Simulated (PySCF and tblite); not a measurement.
Results of a calculation; reference values are marked as such.
C5H8OS, numbered as in [SH:1][C@@H:2]1[CH2:3][C@@H:4]2[O:5][C@@H:6]2[CH2:7]1.

Geometries GFN2-xTB; weights from PBE0-D3(BJ)/pcSseg-1 energies and GFN2-xTB thermal corrections, with symmetry numbers and mirror pairs. Conformers within 3 kcal/mol (GFN2-xTB free energy) were kept, 10 at most. Programs: PySCF with density fitting and tblite.

Rotational constants are equilibrium values for the commonest isotopes; dipoles come from the energy level named.

Torsions listed: H1–S1–C2–C3. The 5-ring runs over atoms 2–3–4–6–7.

```json
{"conformer": "1", "shape": "5-ring envelope (ring torsions -16, 0, 16, -25, 25°); 59°", "symmetry": "Cs", "weight %": "99.7"}
{"conformer": "2", "shape": "5-ring envelope (ring torsions 16, 0, -16, 26, -26°); 61°", "symmetry": "Cs", "weight %": "0.3"}
```

Sets of constants, in random order:

| set | A (MHz) | B (MHz) | C (MHz) | abs μa (D) | abs μb (D) | abs μc (D) |
| --- | --- | --- | --- | --- | --- | --- |
| P | 3919 | 1833 | 1810 | 2.34 | 0.00 | 2.15 |
| Q | 5346 | 1444 | 1301 | 0.97 | 0.00 | 1.50 |

(1) Match each set to its conformer.

## Answers

(1) P is conformer 1, Q is conformer 2.

Cost: the run behind this (15 atoms in its input) took 44 s on one thread of Arm Neoverse V1. The host was shared with other jobs, which can slow a run.
